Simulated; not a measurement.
## What each rung costs, and what it gives

Saddle point of CH$_{6}$AlFOS, closed shell (CH₄AlFO ([CH3][Al]([OH])[F]) + H₂S → CH₄AlFS ([CH3][Al]([F])[SH]) + H₂O (still joined by a long Al–O bond); bonds formed: O2–H5; dative contacts that become bonds: Al1–S6; bonds broken: H5–S6; bonds weakened to dative contacts: Al1–O2), PBE0-D4/def2-TZVP structure:

| atom | x (Å) | y (Å) | z (Å) |
| --- | --- | --- | --- |
| Al1 | -0.3436 | 0.4097 | 0.3562 |
| O2 | 1.2323 | 1.2437 | 0.0566 |
| C3 | -1.1924 | -0.5054 | -1.1233 |
| F4 | -1.2250 | 1.2852 | 1.4595 |
| H5 | 1.6457 | 0.2648 | 0.9380 |
| S6 | 1.1528 | -0.9997 | 1.6619 |
| H7 | 1.3720 | 2.1571 | 0.3175 |
| H8 | -0.4635 | -1.0137 | -1.7606 |
| H9 | -1.7420 | 0.1996 | -1.7547 |
| H10 | -1.9098 | -1.2527 | -0.7734 |
| H11 | 1.4735 | -1.7884 | 0.6221 |

Barriers are electronic and count from the start structure reached by relaxing down the imaginary mode.

Program: an electronic-structure code. Basis: as named in each row. Cores are frozen in the correlated methods. B3LYP uses VWN-RPA correlation. Extrapolation: Hartree–Fock as exp(−7.88 √X), correlation as X^−2.97.

Times are rough, for one single point on 8 threads of a shared host (Arm Neoverse V1).

The estimate by CCSD(T) at an estimated basis limit (MP2 extrapolated from triple and quadruple zeta, plus CCSD(T) − MP2 in triple zeta) is 0.420 eV.

```
      method       basis  time (s)  barrier (eV)  method less estimate
          HF      STO-3G   under 1         0.370                -0.050
      PBE-D4      STO-3G   under 1        -0.892                -1.311
       SPW92    def2-SVP   under 1        -0.212                -0.632
    B3LYP-D4       6-31G   under 1         0.131                -0.289
      PBE-D4    def2-SVP   under 1         0.005                -0.415
     PBE0-D4    def2-SVP   under 1         0.132                -0.287
       SPW92  def2-TZVPP   under 1        -0.027                -0.447
      PBE-D4  def2-TZVPP         1         0.166                -0.254
     BLYP-D4  def2-TZVPP         1         0.307                -0.112
    B3LYP-D4  def2-TZVPP         2         0.376                -0.044
    BHLYP-D4  def2-TZVPP         2         0.503                 0.084
     PBE0-D4  def2-TZVPP         2         0.268                -0.152
CAM-B3LYP-D4  def2-TZVPP         2         0.404                -0.016
   r2SCAN-D4  def2-TZVPP         3         0.237                -0.183
     CCSD(T)    def2-SVP         3         0.392                -0.027
     wB97M-V    def2-SVP         3         0.246                -0.174
  r2SCAN0-D4  def2-TZVPP         3         0.314                -0.106
  RPA on PBE  def2-TZVPP         3         0.445                 0.025
      B2PLYP  def2-TZVPP         3         0.397                -0.023
    PBE-QIDH  def2-TZVPP         3         0.346                -0.074
     wB97X-V  def2-TZVPP         4         0.410                -0.009
      B97M-V  def2-TZVPP         5         0.361                -0.059
     wB97M-V  def2-TZVPP         6         0.402                -0.018
         MP2  def2-QZVPP        13         0.362                -0.058
     CCSD(T)  def2-TZVPP       100         0.430                 0.010
```

All methods are single points on the PBE0-D4 structures; a negative value means that the method puts the saddle structure below the start.

T1 diagnostic: at most 0.012.

Labels in which every atom is bracketed show which atoms are joined, not bond orders.
